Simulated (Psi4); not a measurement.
C$_{4}$H$_{12}$AlN, singlet, at a GFN2-xTB geometry (such geometries of metal compounds can be far from the true shape), atoms displaced at random by about 0.03 Å a coordinate; Psi4 1.11 with TPSS/STO-3G, gradient.

Input for Psi4:
```
memory 2 GB

molecule {
0 1
  Al   -1.14967700    1.28336931    1.13493069
  H    -1.96530111    0.70769129    2.25128728
  H    -0.61488705    2.71612172    1.32424799
  N    -0.79934034    0.39168170   -0.31360146
  C     0.43777110   -0.43181580   -0.43619879
  C     1.25180452    0.06249453   -1.60335114
  C     1.14073964   -0.29038204    0.86832663
  C    -0.04481787   -1.94225639   -0.73143460
  H    -1.32349201    0.27448215   -1.19308661
  H     1.60596497    1.03363637   -1.41998650
  H     2.16691907   -0.55563696   -1.59418493
  H     0.81368401   -0.00337517   -2.52927072
  H     2.04543064   -0.91414268    0.88432025
  H     0.42621001   -0.67219944    1.67998512
  H     1.35570712    0.74032688    1.10497657
  H     0.85117646   -2.58769493   -0.76185498
  H    -0.66579435   -2.23372262    0.07653385
  H    -0.57496372   -2.01680381   -1.66844459
symmetry c1
no_reorient
no_com
}

set basis sto-3g

gradient('tpss')
print_variables()
```

Output, abridged:

```
gradient() will perform analytic gradient computation.

   => Loading Basis Set <=

    Name: STO-3G
    Role: ORBITAL
    Keyword: BASIS

         ---------------------------------------------------------
                                   SCF
               by Justin Turney, Rob Parrish, Andy Simmonett
                          and Daniel G. A. Smith
                              RKS Reference
         ---------------------------------------------------------

  ==> Geometry <==

    Molecular point group: c1
    Full point group: C1

    Geometry (in Angstrom), charge = 0, multiplicity = 1:

       Center              X                  Y                   Z               Mass
    ------------   -----------------  -----------------  -----------------  -----------------
         AL          -1.149677000000     1.283369310000     1.134930690000    26.981538530000
         H           -1.965301110000     0.707691290000     2.251287280000     1.007825032230
         H           -0.614887050000     2.716121720000     1.324247990000     1.007825032230
         N           -0.799340340000     0.391681700000    -0.313601460000    14.003074004430
         C            0.437771100000    -0.431815800000    -0.436198790000    12.000000000000
         C            1.251804520000     0.062494530000    -1.603351140000    12.000000000000
         C            1.140739640000    -0.290382040000     0.868326630000    12.000000000000
         C           -0.044817870000    -1.942256390000    -0.731434600000    12.000000000000
         H           -1.323492010000     0.274482150000    -1.193086610000     1.007825032230
         H            1.605964970000     1.033636370000    -1.419986500000     1.007825032230
         H            2.166919070000    -0.555636960000    -1.594184930000     1.007825032230
         H            0.813684010000    -0.003375170000    -2.529270720000     1.007825032230
         H            2.045430640000    -0.914142680000     0.884320250000     1.007825032230
         H            0.426210010000    -0.672199440000     1.679985120000     1.007825032230
         H            1.355707120000     0.740326880000     1.104976570000     1.007825032230
         H            0.851176460000    -2.587694930000    -0.761854980000     1.007825032230
         H           -0.665794350000    -2.233722620000     0.076533850000     1.007825032230
         H           -0.574963720000    -2.016803810000    -1.668444590000     1.007825032230

[...]
  @DF-RKS Final Energy:  -451.36815221777476
    Total Energy =                       -451.3681522177747638
[...]
    MP2 Hybrid          =          FALSE

   => Exchange Functionals <=

    1.0000   XC_MGGA_X_TPSS

   => Correlation Functionals <=

    1.0000   XC_MGGA_C_TPSS

   => LibXC Density Thresholds  <==

    XC_MGGA_C_TPSS:  1.00E-15
    XC_MGGA_X_TPSS:  1.00E-15

   => Molecular Quadrature <=

    Radial Scheme          =       TREUTLER
    Pruning Scheme         =           NONE
    Nuclear Scheme         =       TREUTLER

    Blocking Scheme        =         OCTREE
    BS radius alpha        =              1
    Pruning alpha          =              1
    Radial Points          =             75
    Spherical Points       =            302
    Total Points           =         377083
    Total Blocks           =           2796
    Max Points             =            256
    Max Functions          =             44
    Weights Tolerance      =       1.00E-15

  -Total Gradient:
     Atom            X                  Y                   Z
    ------   -----------------  -----------------  -----------------
       1        0.000699338949    -0.027329613879    -0.016750650112
       2        0.003060690125     0.002301721532    -0.001571336473
       3        0.003836562622     0.012943529003     0.002057746131
       4       -0.004396231840     0.007260910604     0.010563264402
       5        0.080145974654     0.010127687250     0.031585533614
       6       -0.070025401947     0.033832108729    -0.040101158760
       7        0.005416953584     0.038717417183    -0.053664526033
       8       -0.052592624720    -0.020783175999    -0.004368659403
       9        0.013895295776    -0.004934421261     0.006440780873
      10       -0.008641861045    -0.048467127199    -0.004676248613
      11       -0.003451155752     0.002368270756     0.011504637528
      12        0.036658429784     0.005196175695     0.060810093606
      13       -0.007147202517    -0.002921440661    -0.007403989473
      14       -0.020453529244    -0.005229274305     0.014220394916
      15       -0.012684400791    -0.021410359612    -0.001007611718
      16        0.002639805648     0.005625735628     0.001786567929
      17        0.023637439490     0.014729049350    -0.025942810360
      18        0.009505325236    -0.001896706766     0.016473314288

  Variable Map:
  ----------------------------------------------------------------------------
[...]
  Array Variable Map:
  ----------------------------------------------------------------------------
[...]
[...]
```
